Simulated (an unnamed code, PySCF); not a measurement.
This triplet is an excited state, 2.52 eV above the relaxed singlet at the level frozen-core CCSD(T)/cc-pVTZ // B3LYP-D3(BJ)/def2-TZVP (unnamed code).

B3LYP has the VWN-RPA correlation part, as in Gaussian. 

Cartesian coordinates (Å):
```xyz
4

C     -2.0248    -0.3745     0.1136
N     -0.9489     0.0427    -0.1291
Ge     0.6629     0.8507    -0.4942
Cl     2.3109    -0.5190    -0.8513
```
Charge 0, spin multiplicity 3.

Problem. What is the computed highest occupied spin orbital, dipole moment and total energy (B3LYP-D3(BJ)/def2-TZVP run with PySCF)?

Solution. 
```json
{
 "highest_occupied_spin_orbital": "-5.54 eV",
 "dipole_moment": "2.74 D",
 "total_energy": "-2630.0936 Ha"
}
```
